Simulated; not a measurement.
Reactions of BF2H (`FBF`).

Gas-phase electronic energies from the program, PBE0-D4/def2-TZVP geometries. CCSD(T)/CBS adds triple-zeta CCSD(T) − MP2 to the extrapolated MP2 energy (def2 sets, frozen cores). Small cases extrapolate CCSD(T) itself. Double bonds are as drawn, so ΔE can hold a change between cis and trans. DFT in def2-TZVPP. Open shells (•) are unrestricted, without spin–orbit coupling. Bonds to Br, Ga, Ge, Mg, Se, Zn are less sure, by a few kJ/mol each and by 10 to 20 or more in all where they break to atoms, as the def2 sets lack core-valence functions. Scalar relativity is left out up to krypton. Each species was taken in one conformer, which may not be the lowest.

```csv
reaction,MP2/CBS(def2) (kcal/mol),PBE-D4 (kcal/mol),CCSD/CBS(def2) (kcal/mol)
`FBF` + `C[Se][GeH3]` → `C[Se]BF` + `[F][GeH3]`,21.9,20.2,22.1
`FBF` + `C[S][Mg][O][SiH3]` → `CSB(F)F` + `[MgH][O][SiH3]`,13.9,8.6,13.2
`FBF` + `C[NH][GeH3]` → `C[N]([GeH3])BF` + H–F,2.0,3.2,3.5
`FBF` + `O/C=[N]/[ZnH]` → `O/C=N/BF` + `[F][ZnH]`,3.5,0.5,2.2
`FBF` + H₂ → `BF` + H–F,34.1,35.0,33.7
`FBF` → `F[B]F`• + H•,112.0,108.1,114.2
`FBF` + `[OH]`• → `F[B]F`• + H₂O,-18.1,-15.7,-9.9
`FBF` + `N[SiH3]` → `N[SiH2]BF` + H–F,46.7,43.6,46.2
`FBF` + `[AlH2][CH2]CBr` → `FBC[CH2][AlH2]` + `FBr`,89.9,79.7,87.5
`FBF` + `[SiH3][CH2][GaH][SH]` → `FB(F)C[SiH3]` + `[SH][GaH2]`,-0.6,-4.1,-2.5
```

Task: Give the CCSD(T)/CBS values in the same order. (Best estimate.)

Result: the program gave: 21.7, 12.7, 2.7, 2.6, 34.0, 114.3, -11.7, 45.7, 86.5, -1.9 kcal/mol.

Largest T1 diagnostic: 0.018, for `[F][ZnH]`.

Extrapolated directly: `FBF` + H₂ → `BF` + H–F; `FBF` → `F[B]F`• + H•; `FBF` + `[OH]`• → `F[B]F`• + H₂O.

Wall times of runs on species here (2 to 12 atoms): PBE0-D4/def2-TZVPP single point (26 runs), 0.05 to 6 s each on 2 to 4 threads; PBE0-D4/def2-TZVP vibrational analysis (22 runs), 0.15 s to 2.8 min each on 2 to 4 threads, plus one NVIDIA H100 GPU for 2 of the runs. They ran on various AMD EPYC, Arm Neoverse and Intel Xeon processors (where recorded). Some hosts and some GPUs were shared, so the times are rough. The program was a development build.
